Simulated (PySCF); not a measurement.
[Pt(PMe3)Cl3]-, C₃H₉Cl₃PPt (charge -1 and singlet state).
SMILES: `C[P](C)(C)->[Pt-]([Cl])([Cl])[Cl]`

Method: PySCF 2.14.0, PBE0-D3(BJ)/def2-SVP geometry optimisation, gas phase, def2 core potentials past Kr.

Take the most abundant isotopes and a rigid rotor. 

**Question.** What are A, B and C (MHz)?

**Answer.** Ia = 526.29, Ib = 788.41, Ic = 1175.23 u·Å²; 505379 MHz·u·Å²/I gives A = 960.3, B = 641.0, C = 430.0 MHz.

**Question.** Classify the top.

**Answer.** An asymmetric top: κ = (2 × 641.0 − 960.3 − 430.0)/(960.3 − 430.0) = -0.20.

**Question.** Is it planar, by Δ = Ic − Ia − Ib?

**Answer.** Not planar: Δ = Ic − Ia − Ib = -139.47 u·Å². For a rigid frame Δ = −2 Σ m c², so Σ m c² = 69.74 u·Å² lies off the ab plane: 20.64 from hydrogen and 49.10 from heavier atoms. The atom farthest from that plane is 2.36 Å away.

**Question.** Give the other two planar moments, Paa and Pbb, and the rms extents of the mass along the axes.

**Answer.** Paa = Σ m a² = (Ib + Ic − Ia)/2 = 718.67 and Pbb = Σ m b² = (Ia + Ic − Ib)/2 = 456.56 u·Å². With the mass M = 375.92 u, the rms extents √(P/M) along a, b and c are 1.38, 1.10, 0.43 Å.

**Question.** List the rotational levels J(Ka,Kc) to J = 2 (MHz).

**Answer.** Above 0(0,0):
J = 1: 1(0,1) 1071, 1(1,1) 1390, 1(1,0) 1601
J = 2: 2(0,2) 3138, 2(1,2) 3321, 2(1,1) 3954, 2(2,1) 4912, 2(2,0) 4987

**Question.** Which types of transition are allowed, and where do some lines up to J = 5 fall?

**Answer.** The dipole components (about the centre of mass, as the species is charged) are |μa| = 8.43 D, |μb| = 0.57 D, |μc| = 0.00 D. Intensities carry the squares of the components, which stand as 1.00 : 0.00 : 0.00 (a : b : c). Some lines, for components of 0.1 D or more:

```tsv
type	branch	J(Ka,Kc)	MHz	lower level (cm⁻¹)
a	Q	2(1,1) ← 2(1,2)	633	0.111
b	Q	4(2,2) ← 4(1,3)	1235	0.398
b	Q	5(3,2) ← 5(2,3)	1530	0.635
a	Q	4(1,3) ← 4(1,4)	1994	0.331
b	Q	4(4,1) ← 4(3,2)	2881	0.490
a	R	3(0,3) ← 2(0,2)	2959	0.105
b	R	3(1,3) ← 2(0,2)	3039	0.105
a	R	3(2,1) ← 2(2,0)	3467	0.166
b	Q	5(5,1) ← 5(4,2)	3671	0.770
b	R	3(2,1) ← 2(1,2)	5133	0.111
a	R	5(2,4) ← 4(2,3)	5190	0.412
b	R	5(2,4) ← 4(1,3)	5617	0.398
a	R	5(2,3) ← 4(2,2)	5872	0.439
b	R	5(4,1) ← 4(3,2)	8432	0.490
b	R	5(5,1) ← 4(4,0)	9188	0.586
```

Stationary, but not proved a minimum. The geometry's basis has no diffuse functions, a weakness for an anion. No vibrational averaging or centrifugal distortion is included, and the geometry carries the error of its method. A rigid rotor knows nothing of internal rotation, which can split or shift real lines. Quadrupole hyperfine structure (35Cl) is left out.

Timing: the PBE0-D3(BJ)/def2-SVP geometry optimisation behind this (17 atoms in its input) needed 3 min on one thread of Arm Neoverse V2, with a peak memory of 0.92 GiB. The host was shared with other jobs, which can slow a run.
